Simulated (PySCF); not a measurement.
Can point charges reproduce the dipole moment of `CC(=O)[SiH2]NC/C=C\C#N`?

Coordinates (GFN2-xTB, Å) and charges (e) from the PBE0/pcSseg-1 density (PySCF):

| atom | x | y | z | Mulliken | IAO | Hirshfeld | ESP-fitted |
| --- | --- | --- | --- | --- | --- | --- | --- |
| C1 | 3.755 | -0.204 | -0.911 | -0.2570 | -0.4770 | -0.1255 | -0.3970 |
| C2 | 2.512 | 0.542 | -0.521 | -0.0549 | +0.1551 | +0.0905 | +0.4722 |
| O3 | 2.483 | 1.750 | -0.440 | -0.3548 | -0.3909 | -0.2179 | -0.4675 |
| Si4 | 0.940 | -0.501 | -0.163 | +0.7204 | +0.8208 | +0.3524 | +0.3742 |
| N5 | -0.033 | 0.636 | 0.660 | -0.6776 | -0.6693 | -0.2384 | -0.6616 |
| C6 | -1.409 | 0.424 | 1.041 | +0.0551 | -0.1504 | -0.0176 | -0.0389 |
| C7 | -2.356 | 0.793 | -0.059 | -0.1415 | -0.0931 | -0.0040 | +0.0229 |
| C8 | -3.305 | -0.006 | -0.544 | -0.1061 | -0.2149 | -0.0378 | -0.5470 |
| C9 | -3.541 | -1.304 | -0.052 | +0.0724 | +0.1338 | +0.0776 | +0.5665 |
| N10 | -3.747 | -2.367 | 0.329 | -0.2465 | -0.2429 | -0.2198 | -0.5102 |
| H11 | 3.525 | -0.889 | -1.723 | +0.1372 | +0.1613 | +0.0564 | +0.1018 |
| H12 | 4.554 | 0.475 | -1.203 | +0.1348 | +0.1640 | +0.0517 | +0.1325 |
| H13 | 4.077 | -0.798 | -0.057 | +0.1438 | +0.1688 | +0.0592 | +0.1151 |
| H14 | 1.245 | -1.625 | 0.724 | -0.0935 | -0.1376 | -0.0789 | -0.0819 |
| H15 | 0.431 | -1.015 | -1.445 | -0.0968 | -0.1479 | -0.0853 | -0.0801 |
| H16 | 0.206 | 1.614 | 0.555 | +0.2090 | +0.2670 | +0.1081 | +0.3474 |
| H17 | -1.533 | -0.628 | 1.306 | +0.1418 | +0.1516 | +0.0467 | +0.1583 |
| H18 | -1.637 | 1.032 | 1.927 | +0.1466 | +0.1558 | +0.0528 | +0.0993 |
| H19 | -2.213 | 1.777 | -0.486 | +0.1192 | +0.1613 | +0.0601 | +0.1478 |
| H20 | -3.958 | 0.305 | -1.350 | +0.1484 | +0.1847 | +0.0691 | +0.2463 |

Problem. Compute μ = Σ q r for each scheme (1 e·Å = 4.803 D) and compare with the dipole of the full density.

Solution. The full density gives (1.37, 1.87, -1.06) D, 2.55 D in size; dipole vectors point from the negative to the positive end.

| scheme | μx | μy | μz | size (D) | share of the full size (%) | angle to the full dipole (°) |
| --- | --- | --- | --- | --- | --- | --- |
| Mulliken | 1.20 | -1.23 | -0.56 | 1.81 | 71 | 91 |
| IAO | 1.19 | -0.30 | -1.07 | 1.63 | 64 | 58 |
| Hirshfeld | 1.25 | 1.17 | -0.59 | 1.81 | 71 | 12 |
| ESP-fitted | 1.35 | 1.82 | -1.04 | 2.50 | 98 | 0 |

Problem. Which set comes closest?

Solution. Length of the difference vector: ESP-fitted 0.05 D, Hirshfeld 0.86 D, IAO 2.18 D, Mulliken 3.14 D. Closest: ESP-fitted. 

Problem. What is left for the Hirshfeld atoms' own dipoles?

Solution. The Hirshfeld atoms' densities add up to the full density, so μ = Σ q r + Σ (atomic dipoles). The atomic dipoles sum to (1.37, 1.87, -1.06) − (1.25, 1.17, -0.59) = (0.12, 0.70, -0.47) D, 0.86 D in size.

Problem. With the origin at the mean of the coordinates, (0.000, 0.001, -0.121) Å, which are the largest single terms, by size, of the Mulliken dipole along the direction of the full one?

Solution. O3 -4.69, N10 +4.66, C1 -2.72, H12 +2.10, H17 -1.28 D; all 20 atoms together -0.02 D. The single terms depend on the origin, their sum doesn't.

Problem. Give the size of the full dipole in other units.

Solution. 2.55 D = 1.002 au = 0.530 e·Å = 8.50 × 10⁻³⁰ C·m.

Geometry: GFN2-xTB, one conformer, isolated molecule.

These values come from a run that also computed NMR shieldings. Hardware: one thread of an Arm Neoverse N1, no GPU, shared host with 64 logical CPUs at a one-minute load of 60. Cost: 1.9 min of wall time (with the writing of density and orbital grids), 1.0 GiB resident at most.

Conformer computed: `[CH3:1][C:2](=[O:3])[SiH2:4][NH:5][CH2:6]/[CH:7]=[CH:8]\[C:9]#[N:10]`: C1–C2–Si4–N5 164°, C2–Si4–N5–C6 173°, Si4–N5–C6–C7 -87°, N5–C6–C7–C8 127°.
